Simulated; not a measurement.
The numbers below are computed, except where a source is named.
Exchange energies: the exact (Fock) value of the Kohn-Sham orbitals and density-functional approximations, as 100 (|E| - |E exact|)/|E exact|, negative where the magnitude is too small. Species: B4+ 1s1; Eu [Xe] 4f7 6s2; Ra+ [Rn] 7s1; Se4+ [Ar] 3d10 4s2. Level of theory: non-relativistic Kohn-Sham, exchange-only PBE, spin-polarised, spherical densities, point nucleus (a radial shooting solver on a logarithmic mesh with Libxc functionals). Every spin shell is full or empty, so the densities are truly spherical. Functionals are evaluated on that one density, not self-consistently.

functional            B4+        Eu       Ra+      Se4+
exact (hartree)  -1.55604  -230.241  -401.166  -84.0547
LDA                -14.19     -4.20     -3.69     -5.62
PBEsol              -6.27     -1.89     -1.77     -2.48
RPBE                -0.32     -0.08     -0.27     -0.02
PW91                -1.70     +0.17     0.00     +0.13
WC                  -3.97     -0.59     -0.64     -0.90
AM05               -10.98     -3.94     -3.51     -5.12
G96                 -0.34     +0.55     +0.43     +0.43
APBE                -0.46     +0.43     +0.19     +0.56
TPSS                +0.05     -0.22     -0.49     +0.02
TASK                +0.05     -1.99     -1.79     -2.44
MVS                 +0.05     +0.15     +0.03     +0.07

Cost: 4 timed runs behind this took 0.04 to 0.29 s of wall time each, on one thread (processor not recorded).
